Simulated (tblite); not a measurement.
C5H9FGeO.
Numbering: `[F:1][C:2]1=[C:3]([CH2:4][CH2:5][O:6][GeH3:7])[CH2:8]1` (hydrogens: H9, H10 on C4; H11, H12 on C5; H13, H14, H15 on Ge7; H16, H17 on C8)

Computed with GFN2-xTB (tblite), gas phase: L-BFGS steps from a force-field or distance-geometry start until the largest atomic force falls under 0.01 eV/Å.

Step 20: E = -705.5508 eV
```
atom  x, y, z in Å  |  force x, y, z in eV/Å
F1      1.7985   -2.4708   -0.2026    0.042  -0.032   0.005
C2      2.1038   -1.2299    0.1432    0.031  -0.041  -0.031
C3      1.7271   -0.0235    0.4209    0.096   0.128   0.017
C4      0.6143    0.9323    0.5792   -0.019  -0.101  -0.048
C5     -0.6689    0.1489    0.2787    0.010   0.038   0.004
O6     -1.8234    0.9333    0.4967   -0.049  -0.114  -0.029
Ge7    -3.3612    0.1991    0.0388   -0.013  -0.079  -0.019
C8      3.2350   -0.3198    0.4544    0.009   0.068   0.007
H9      0.5919    1.3407    1.5972   -0.013  -0.056  -0.149
H10     0.7034    1.7699   -0.1252    0.071  -0.104   0.158
H11    -0.6256   -0.1868   -0.7675    0.011  -0.039   0.074
H12    -0.7013   -0.7439    0.9215    0.040   0.058  -0.082
H13    -3.5087    0.1984   -1.4553    0.076  -0.007  -0.048
H14    -4.3807    1.0621    0.6741   -0.034   0.112   0.121
H15    -3.3555   -1.2284    0.5270   -0.034   0.113   0.016
H16     3.7625   -0.4075    1.4001   -0.123   0.028   0.032
H17     3.8818    0.0380   -0.3420   -0.100   0.028  -0.027
```

Step 21: E = -705.5561 eV
```
atom  x, y, z in Å  |  force x, y, z in eV/Å
F1      1.8042   -2.4660   -0.2011    0.025  -0.069  -0.005
C2      2.1062   -1.2253    0.1445   -0.029   0.009  -0.025
C3      1.7296   -0.0179    0.4232    0.103   0.003  -0.024
C4      0.6138    0.9329    0.5758    0.002  -0.131   0.019
C5     -0.6628    0.1429    0.2757   -0.062  -0.014  -0.035
O6     -1.8213    0.9174    0.4979   -0.094  -0.062  -0.011
Ge7    -3.3650    0.1949    0.0414   -0.058   0.011  -0.012
C8      3.2353   -0.3166    0.4549    0.040   0.098   0.030
H9      0.5832    1.3334    1.5964   -0.001  -0.008  -0.152
H10     0.7069    1.7690   -0.1269    0.046  -0.056   0.142
H11    -0.6244   -0.1946   -0.7695    0.035  -0.029   0.045
H12    -0.6904   -0.7502    0.9165    0.056   0.032  -0.053
H13    -3.5090    0.2045   -1.4548    0.073  -0.028  -0.026
H14    -4.3727    1.0827    0.6744    0.025   0.046   0.088
H15    -3.3833   -1.2317    0.5319   -0.026   0.116   0.010
H16     3.7622   -0.4053    1.3986   -0.085   0.028   0.096
H17     3.8806    0.0418   -0.3393   -0.049   0.053  -0.088
```

**Question.** Estimate the geometry and energy of step 22. (The exact step hangs on the optimiser's Hessian estimate; all steps are aligned on step 21, rigid shifts and turns removed.)

**Answer.** E = -705.5608 eV, largest force 0.143 eV/Å
```
atom  x, y, z in Å  |  force x, y, z in eV/Å
F1      1.8093   -2.4621   -0.1997    0.017  -0.075  -0.009
C2      2.1086   -1.2207    0.1452   -0.045   0.042  -0.018
C3      1.7341   -0.0121    0.4252    0.058  -0.118  -0.057
C4      0.6131    0.9308    0.5730    0.017  -0.117   0.060
C5     -0.6584    0.1368    0.2728   -0.102  -0.060  -0.059
O6     -1.8216    0.9008    0.4995   -0.100  -0.008   0.007
Ge7    -3.3703    0.1919    0.0432   -0.095   0.099  -0.009
C8      3.2369   -0.3118    0.4559    0.052   0.086   0.035
H9      0.5758    1.3278    1.5928    0.004   0.030  -0.092
H10     0.7096    1.7664   -0.1257    0.025   0.010   0.086
H11    -0.6219   -0.2017   -0.7707    0.043  -0.023  -0.009
H12    -0.6793   -0.7568    0.9102    0.056  -0.014  -0.009
H13    -3.5087    0.2089   -1.4548    0.064  -0.043  -0.007
H14    -4.3649    1.1030    0.6762    0.076  -0.015   0.053
H15    -3.4105   -1.2321    0.5360   -0.024   0.097   0.012
H16     3.7616   -0.4030    1.3990   -0.045   0.037   0.131
H17     3.8796    0.0458   -0.3384   -0.002   0.074  -0.116
```

The energy changes by -0.0047 eV. The first-order estimate −F·Δx gives -0.0065 eV and the mean of the old and new forces, exact on a quadratic surface, -0.0047 eV. The step makes an angle of 72° with the force vector and moves no atom by more than 0.027 Å.

The cost below is that of the whole relaxation. Time: 0.94 s of wall time. Hardware: one thread of an Arm Neoverse N1, shared host with 64 logical CPUs at a one-minute load of 60.
